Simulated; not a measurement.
Consider the ligand exchange at a Ge–N bond: `[GeH3][N]1C=C1` + `N[SiH](F)F` → `F[SiH](F)[NH][GeH3]` + `C1=CN1`.

Computed with an electronic-structure code on PBE0-D4/def2-TZVP structures; ΔE is electronic, products minus reactants. CCSD(T)/CBS adds triple-zeta CCSD(T) − MP2 to the extrapolated MP2 energy (def2 sets, frozen cores). This one scheme is used for every species. DFT in def2-TZVPP. B3LYP here is the variant with VWN-RPA as its local correlation; programs differ in this. For Ge outer-core shells are correlated without core-valence functions, which leaves a few kJ/mol of doubt a bond. Scalar relativity is left out up to krypton. Each species was taken in one conformer, which may not be the lowest.

| level | ΔE (kJ/mol) |
| --- | --- |
| PBE-D4 | -18.8 |
| B3LYP-D4 | -22.5 |
| ωB97M-V | -26.3 |
| r2SCAN | -21.4 |
| B3LYP | -21.5 |
| HF/def2-TZVPP | -34.2 |
| CCSD(T)/def2-TZVPP | -27.2 |
| SCS-MP2/def2-QZVPP | -24.9 |

(1) What does CCSD(T)/CBS give? (Estimate.)

Largest T1 diagnostic among the species: 0.013.

Answers

(1) The calculation gave: -24.8 kJ/mol. The listed levels differ from it by 6.0, 2.3, -1.5, 3.4, 3.3, -9.4, -2.4, -0.1 kJ/mol.

In def2-TZVPP, CCSD(T) changes the Hartree–Fock value by +7.0 kJ/mol (the triples alone add +2.3 kJ/mol) and MP2 changes it by +10.8 kJ/mol. From PBE to PBE0 (25 % exact exchange), in def2-TZVPP and without D4, ΔE moves by −5.5 kJ/mol.

CCSD(T)/CBS has its own doubt, a few kJ/mol and more with outer-core shells, so smaller differences from it don't rank the levels.

Wall-clock times of runs on species here (6 to 10 atoms): PBE-D4/def2-TZVPP single point (4 runs), 0.9 to 2.8 s each on 2 to 4 threads; PBE0-D4/def2-TZVP vibrational analysis (3 runs), 23 s to 2.4 min each on 2 threads. They ran on various AMD EPYC, Arm Neoverse and Intel Xeon processors. The hosts were shared, and the program was a development build.
